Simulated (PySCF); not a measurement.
## Calculated NMR parameters of C=C(F)C(=C)C#CC[SiH3]

| Quantity | Value |
| --- | --- |
| Formula | C7H9FSi |
| SMILES | C=C(F)C(=C)C#CC[SiH3] |
| Point group of the computed structure | C1 |
| Degrees of unsaturation | 4 |
| Carbon signals | 7 |
| Proton signals | 6 |

Atoms are numbered as in `[CH2:1]=[C:2]([F:3])[C:4](=[CH2:5])[C:6]#[C:7][CH2:8][SiH3:9]`. Each H is labelled by its parent atom. Ha(C5) is cis to C2; Ha(C1) is cis to F3; Hb(C5) is trans to C2; Hb(C1) is trans to F3.

[PySCF 2.14.0 with density-fitted response routines: geometry: GFN2-xTB; PBE0/pcSseg-1 with gauge-including orbitals; no relativistic terms; single conformer; fast rotation and ring inversion assumed for equivalent nuclei; no solvent model]

Shifts are taken against calculated references (same method and geometry level): ¹H (σref 31.72) and ¹³C (σref 186.93) and ²⁹Si (σref 349.16) vs TMS; ¹⁹F (σref 170.95) against CFCl3.

| carbon | δC, type | δH (multiplicity) | HMBC from (2–3 bonds) | span of the C tensor (ppm) |
| --- | --- | --- | --- | --- |
| C1 | 101.2, CH2 | Ha(C1) 5.17 (m); Hb(C1) 5.40 (m) | – | 169 |
| C2 | 173.4, C | – | Ha(C5), Hb(C5), Hb(C1), Ha(C1) | 163 |
| C4 | 130.2, C | – | Ha(C5), Hb(C5), Hb(C1), Ha(C1) | 196 |
| C5 | 129.8, CH2 | Hb(C5) 5.89 (m); Ha(C5) 6.15 (m) | – | 225 |
| C6 | 82.3, C | – | Ha(C5), Hb(C5), H(C8) | 262 |
| C7 | 99.6, C | – | H(Si9), H(C8) | 217 |
| C8 | 0.8, CH2 | 2.04 (q) | H(Si9) | 26 |

Other nuclei:
| atoms | nucleus | environment | δ (ppm) | σ (ppm) |
| --- | --- | --- | --- | --- |
| H(Si9) | ¹H | hydrogen on a silicon bonded to C | 4.05 | 27.66 |
| F3 | ¹⁹F | vinylic fluorine | -118.4 | 289.3 |
| Si9 | ²⁹Si | silicon bonded to C, 3 H | -69.4 | 418.6 |

Carbon types of the structure: 4 × C, 3 × CH2, leaving 3 H on heteroatoms. δC 173.4, 130.2: fully substituted alkene carbon. δC 129.8, 101.2: terminal =CH2 carbon; the olefinic region. δC 99.6, 82.3: alkyne carbon; sp carbons lie upfield of alkene carbons because the cylindrical π system leaves one tensor component strongly shielded. δC 0.8: propargylic sp3 CH2 bonded to Si; an electropositive neighbour leaves it electron-rich and shielded. δH 6.15, 5.89, 5.40, 5.17: hydrogen on a terminal =CH2 carbon; a vinylic proton, deshielded by the sp2 carbon and the C=C anisotropy.

Splittings by ¹⁹F in the carbon and heteronuclear signals aren't shown, as no couplings were computed. Shifts are as computed. Against solution values, carbons near 30 ppm lie about +3 ppm off and those near 130 ppm about +5 ppm. Of 1309 compounds with measured shifts, 239 miss one by over three times the rms of a fit or turn the order of signals round; such compounds aren't used in these exercises. Unscaled 19F shifts against computed CFCl3 carry errors that often reach 10 to 50 ppm. No couplings were computed; multiplicities are counted from neighbouring protons, with m where these are inequivalent, close in shift, in a saturated or five-membered ring or joined by F or P, and br s for small geminal =CH2 splittings.

Cost: the PBE0/pcSseg-1 NMR shielding run behind this (18 atoms in its input) took 42 s of wall time on one thread of Arm Neoverse V1, with a peak memory of 0.85 GiB. The host was shared, so the time is rough.
